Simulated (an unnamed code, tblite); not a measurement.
Species of one formula, C₂H₈InN (singlet), each relaxed with PBE0-D4/def2-SVP in the unnamed code.

In the def2 sets In takes a core potential, while STO-3G treats all electrons; there is no spin–orbit coupling. The xTB rows come from tblite. LC-ωPBE has ω = 0.4 bohr⁻¹. HSE06 is defined as in plane-wave codes, on full-range PBE exchange. Correlated methods freeze 7 core orbitals; core or outer-core shells of In are correlated, in sets that lack core-valence functions.

Other spin states weren't relaxed.

A: InH2(NMe2) (C2H8InN)

B: InMe2(NH2) (C2H8InN)

**Question.** Estimate which lies lowest at each level, and how far above it the others are (kcal/mol).

**Answer.** 
| level | A | B |
| --- | --- | --- |
| GFN1-xTB | 0.0 | 6.2 |
| GFN2-xTB | 0.0 | 8.5 |
| HF/STO-3G | 19.9 | 0.0 |
| HF/def2-SVP | 17.7 | 0.0 |
| HF/def2-TZVP | 23.6 | 0.0 |
| PBE-D4/def2-SVP | 16.3 | 0.0 |
| PBE-D4/def2-TZVP | 23.9 | 0.0 |
| r2SCAN-D4/def2-TZVP | 25.2 | 0.0 |
| PBE0-D4/def2-SVP | 17.5 | 0.0 |
| PBE0-D4/def2-TZVP | 24.4 | 0.0 |
| HSE06-D4/def2-TZVP | 24.5 | 0.0 |
| LC-ωPBE/def2-TZVP | 26.0 | 0.0 |
| ωB97X-V/def2-TZVP | 24.3 | 0.0 |
| MP2/def2-SVP | 20.5 | 0.0 |
| MP2/def2-TZVP | 29.7 | 0.0 |
| CCSD/def2-SVP | 18.1 | 0.0 |
| CCSD(T)/def2-SVP | 17.6 | 0.0 |
Point groups (tolerance 0.1 Å): A C2v, B C2. From def2-SVP to def2-TZVP the PBE0 values move by up to 6.9 kcal/mol, so results in the small set are rough.

Time and hardware: timed runs behind this (inputs of 12 atoms) on Arm Neoverse V2. Of these: CCSD(T)/def2-SVP single point in the unnamed code (2 runs), 14 to 15 s each on 2 threads. The hosts were shared with other jobs. The unnamed code was a development build.
